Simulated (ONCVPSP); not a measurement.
**BLYP ONCV dataset for La, scalar-relativistic all-electron reference.**

lanthanum, optimised norm-conserving Vanderbilt (ONCV), made with ONCVPSP 4.0.1 (BLYP, scalar-relativistic). Core [Xe], reference 5d2 6s1. Waves: 6s: rc 2.90 bohr, ncon 4, nbas 8, qcut 2.5 1/bohr, 2 projectors, debl 3.5 Ha; p scattering state at 0.29 Ha: rc 3.40 bohr, ncon 4, nbas 9, qcut 2 1/bohr, 1 projector; 5d: rc 4.00 bohr, ncon 3, nbas 8, qcut 4.2 1/bohr, 2 projectors, debl 2.9 Ha; f scattering state at 0.04 Ha: rc 3.55 bohr, ncon 3, nbas 7, qcut 3.4 1/bohr, 2 projectors, debl 3.3 Ha. Local part: polynomial inside 2.70 bohr (lpopt 3, dvloc0 0 Ha). Core correction: Teter function, fcfact 4.25, rcfact 1.

Question: Does this generation succeed?

Answer: No. ONCVPSP 4.0.1 stopped with "optimize: ERROR ps0norm > uunorm, code will stop": the continuity conditions at rc already need more norm inside rc than the all-electron wave has, so norm conservation cannot be met. It happened in the s channel.

Run time: the ONCVPSP run behind this lasted 0.59 s of wall time on one thread (processor not recorded).
